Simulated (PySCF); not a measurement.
Electron correlation in Am⁸⁰⁺ (americium, charge +80)

[Ne] 3s2 3p3, high-spin 4S determinant. Calculation: PySCF 2.14, in an even-tempered Gaussian basis (16 s from 30 bohr⁻², ratio 2.5; 13 p from 38 bohr⁻², ratio 2.5; 4 d from 140 bohr⁻², ratio 2.7; 4 f from 220 bohr⁻², ratio 2.7); scalar relativity by spin-free X2C-1e. Frozen: 1s2; 13 electrons correlated; the 18 highest virtual orbitals of each spin left out.

```
  level  correlation energy (mhartree)
   CCSD                        -610.65
    (T)                          -0.25
CCSD(T)                        -610.90
```

Diagnostics: T1 = 6.7e-05, D1 = 0.0002, largest double amplitude 0.010.

Task: Is a single reference adequate?

Result: Yes, within this model without spin-orbit coupling: T1 lies below 0.03 and no double amplitude reaches 0.07.

At this charge the one-electron X2C treatment keeps the bare 1/r₁₂, with no two-electron picture change or Breit term. The effect here is smaller than on the frozen 1s shell; and a scalar Hamiltonian misses the large spin-orbit splitting of the p shells.

Spin-orbit coupling is strong in this species, so the high-spin LS determinant is a model state.
